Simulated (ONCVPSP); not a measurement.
# PBEsol ONCV dataset for B (Z = 5), scalar-relativistic all-electron reference.

```
Element                 : boron (B)
Generator               : ONCVPSP 4.0.1
Type                    : optimised norm-conserving Vanderbilt (ONCV)
Functional              : PBEsol
Relativity              : scalar-relativistic
Frozen core             : [He]
Valence charge          : 3
Reference configuration : 2s2 2p1
Partial waves           : 2s: rc 1.40 bohr, ncon 4, nbas 7, qcut 4.6 1/bohr, 2 projectors, debl 1.65 Ha; 2p: rc 1.95 bohr, ncon 4, nbas 8, qcut 4.4 1/bohr, 2 projectors, debl 2.5 Ha
Local potential         : polynomial inside 1.15 bohr (lpopt 5, dvloc0 0 Ha)
Core correction         : none
```

Estimate the cutoffs (Ha) at which the residual kinetic energy of the hardest occupied pseudo-wave falls to 1 and 0.1 mHa per electron.

11 Ha and 48 Ha. The cutoffs count occupied waves only; projector 2 of the p channel, the hardest unoccupied one, needs 43 Ha at the loose tolerance.

What does a ghost test show?

No bound ghost flagged; no localised positive-energy state flagged.

Which valence shell sets the plane-wave cutoff?

2s: 11 Ha for 1 mHa per electron, against 10 Ha for 2p.

Tests: 2s2 2p0; 2s1 2p0; 2s2 2p0.5; 2s1 2p1. Which has the largest error in its energy relative to the reference configuration, and how large is it?

2s1 2p0, with +121 meV (all-electron minus pseudo) on +33.40 eV.

The ONCVPSP run behind this took 1.8 s of wall time on one thread (processor not recorded).
